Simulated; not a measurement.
Cm2+, configuration [Rn] 5f8. Calculated with a radial shooting solver on a logarithmic mesh with Libxc functionals: scalar-relativistic Kohn-Sham, SOGGA, spin-unpolarised, spherical densities, finite nucleus; Fermi nuclear charge, rms radius 5.8153 fm.

Local quantities along the radius. ELF = 1/(1 + alpha^2) is the electron localisation function; alpha = (tau - tau_W)/tau_unif compares the Pauli kinetic energy density with that of the uniform gas; s = |grad rho|/(2 (3 pi^2)^(1/3) rho^(4/3)) is the reduced gradient. tau is taken from the large components.

r (bohr),ELF,alpha,s
0.0009821,1.000,0.02022,0.9497
0.001143,1.000,0.02193,0.8866
0.001342,0.999,0.02414,0.8300
0.001575,0.999,0.02691,0.7826
0.001848,0.999,0.03043,0.7439
0.002151,0.999,0.03472,0.7146
0.002524,0.998,0.04062,0.6913
0.002962,0.998,0.04854,0.6755
0.003449,0.997,0.05880,0.6671
0.004047,0.995,0.07388,0.6653
0.004749,0.991,0.09569,0.6707
0.005529,0.984,0.1262,0.6820
0.006488,0.970,0.1749,0.6999
0.007614,0.941,0.2511,0.7219
0.008935,0.879,0.3718,0.7432
0.0104,0.769,0.5482,0.7540
0.01221,0.601,0.8143,0.7397
0.01432,0.438,1.132,0.6790
0.01668,0.349,1.365,0.5714
0.01957,0.345,1.378,0.4331
0.02297,0.429,1.153,0.3249
0.02673,0.561,0.8838,0.2828
0.03137,0.685,0.6776,0.2976
0.03682,0.744,0.5874,0.3501
0.04321,0.723,0.6191,0.4171
0.0503,0.618,0.7865,0.4677
0.05903,0.448,1.110,0.4598
0.06927,0.351,1.359,0.3541
0.08064,0.404,1.215,0.2343
0.09463,0.568,0.8726,0.2033
0.111,0.689,0.6712,0.2689
0.1293,0.684,0.6799,0.3698
0.1517,0.522,0.9563,0.4487
0.178,0.331,1.421,0.3795
0.2089,0.364,1.323,0.1976
0.2432,0.568,0.8716,0.1613
0.2854,0.706,0.6455,0.2611
0.3349,0.683,0.6806,0.4098
0.3899,0.512,0.9756,0.5341
0.4576,0.315,1.474,0.5026
0.537,0.367,1.314,0.3174
0.6251,0.571,0.8673,0.2842
0.7336,0.636,0.7560,0.3781
0.8609,0.544,0.9158,0.4798
1.01,0.429,1.154,0.5182
1.176,0.413,1.192,0.5040
1.38,0.487,1.027,0.5263
1.62,0.549,0.9055,0.6406
1.886,0.527,0.9482,0.8424
2.213,0.398,1.229,1.182
2.597,0.206,1.963,1.730
3.023,0.069,3.678,2.567
3.547,0.014,8.464,4.040
4.163,0.002,22.53,6.698
4.885,0.000,65.98,11.66
5.687,0.000,193.3,20.95
6.674,0.000,652.8,42.52

On this mesh the ELF has minima near r = 0.020, 0.069, 0.18, 0.46, 1.2 bohr, which separate the shells, and maxima near 0.037 (0.74), 0.11 (0.69), 0.29 (0.71), 0.73 (0.64), 1.6 (0.55).

Run time: the run behind this took 0.24 s on one thread (processor not recorded).
